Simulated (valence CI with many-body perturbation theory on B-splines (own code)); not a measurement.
Fl42+: one-electron terms

Calculated by configuration interaction combined with many-body perturbation theory (CI+MBPT): four valence electrons over a frozen Dirac-Fock core [Xe] 4f14, a basis of 9 s, 9 p, 10 d, 8 f, 5 g, 3 h, 1 i functions for each j, with the one-electron correlation potential Σ1 (screened to all orders), the two-electron term Σ2, the three-electron term Σ3, Breit, model QED; selected single and double excitations, second order for the rest (own B-spline code, finite nucleus).

The last digits are not significant, and no measured levels were compared; by estimate large intervals hold to a few tenths of a per cent, small ones and those within an open d or f shell to about a per cent. The list stops below the first excitations out of the core. Only levels of the ground parity were solved; by the run's estimate the other parity begins above the list, which can be wrong where configurations are misplaced. The start configuration was taken from a lighter ion of the sequence.

These are the spectroscopic orbitals of the CI (the correlating ones are not listed), shaped by the core and the other valence electrons. h is the expectation value of the core's Dirac-Fock operator, without the valence repulsion; Σ1 is computed up to l = 3 at one energy for each symmetry, that of its lowest orbital but kept below the first core excitation, so for empty shells it is not the orbital's own correlation shift; Breit and QED include the response of the core.

| Orbital | h (hartree) | Σ1 (cm⁻¹) | Breit (cm⁻¹) | QED (cm⁻¹) | ⟨r⟩ (bohr) |
| --- | --- | --- | --- | --- | --- |
| 6s1/2 | -51.109 | -16937 | 10935 | 7633 | 0.7024 |
| 7s1/2 | -34.118 | -6894 | 5871 | 4147 | 1.051 |
| 8s1/2 | -24.451 | -3683 | 3467 | 2503 | 1.469 |
| 6p1/2 | -48.907 | -17526 | 16364 | 1630 | 0.7159 |
| 7p1/2 | -32.89 | -7386 | 9011 | 912 | 1.071 |
| 8p1/2 | -23.694 | -3985 | 5277 | 558 | 1.497 |
| 6p3/2 | -43.978 | -11121 | 6251 | 1685 | 0.8018 |
| 7p3/2 | -30.161 | -5263 | 3617 | 984 | 1.171 |
| 8p3/2 | -22.014 | -2998 | 2723 | 616 | 1.614 |
| 5d3/2 | -64.536 | -22575 | 12436 | -1102 | 0.4956 |
| 6d3/2 | -40.592 | -11169 | 5855 | -378 | 0.8231 |
| 7d3/2 | -28.208 | -5691 | 3345 | -204 | 1.213 |
| 5d5/2 | -62.797 | -20097 | 7679 | -362 | 0.5118 |
| 6d5/2 | -39.736 | -11079 | 3786 | -57.0 | 0.8423 |
| 7d5/2 | -27.717 | -5687 | 2254 | -23.8 | 1.236 |
| 5f5/2 | -54.501 | -40148 | 3609 | -1229 | 0.5232 |
| 6f5/2 | -35.706 | -12115 | 1976 | -521 | 0.8761 |
| 5f7/2 | -54.022 | -33685 | 1284 | -874 | 0.5298 |
| 6f7/2 | -35.453 | -11492 | 814 | -356 | 0.8834 |
| 5g7/2 | -46.043 |  | -166 | -702 | 0.5276 |
| 5g9/2 | -45.954 |  | -1295 | -597 | 0.5301 |

Among the shells of the start configuration 5d4, Σ1 is largest in size for 5d3/2, where it is 0.16 % of h.

Lowest root of each symmetry, sizes in configuration state functions:

```json
{"J": "0", "Parity": "even", "Roots": "5", "Reference": "34", "Variational": "8192", "Second order": "59872", "Change by selected CI (cm⁻¹)": "-5113", "Change by second order (cm⁻¹)": "-3"}
{"J": "1", "Parity": "even", "Roots": "4", "Reference": "69", "Variational": "16984", "Second order": "165348", "Change by selected CI (cm⁻¹)": "-3960", "Change by second order (cm⁻¹)": "-7"}
{"J": "2", "Parity": "even", "Roots": "8", "Reference": "117", "Variational": "25964", "Second order": "266703", "Change by selected CI (cm⁻¹)": "-4787", "Change by second order (cm⁻¹)": "-15"}
{"J": "3", "Parity": "even", "Roots": "6", "Reference": "121", "Variational": "24823", "Second order": "312468", "Change by selected CI (cm⁻¹)": "-4924", "Change by second order (cm⁻¹)": "-23"}
{"J": "4", "Parity": "even", "Roots": "7", "Reference": "129", "Variational": "25518", "Second order": "334680", "Change by selected CI (cm⁻¹)": "-4829", "Change by second order (cm⁻¹)": "-25"}
{"J": "5", "Parity": "even", "Roots": "2", "Reference": "103", "Variational": "21093", "Second order": "252512", "Change by selected CI (cm⁻¹)": "-4147", "Change by second order (cm⁻¹)": "-19"}
{"J": "6", "Parity": "even", "Roots": "2", "Reference": "84", "Variational": "18084", "Second order": "219856", "Change by selected CI (cm⁻¹)": "-4491", "Change by second order (cm⁻¹)": "-15"}
```

Run time: the calculation behind this took 2.4 min on one thread of Arm Neoverse V1. The host was shared, so the time is rough.
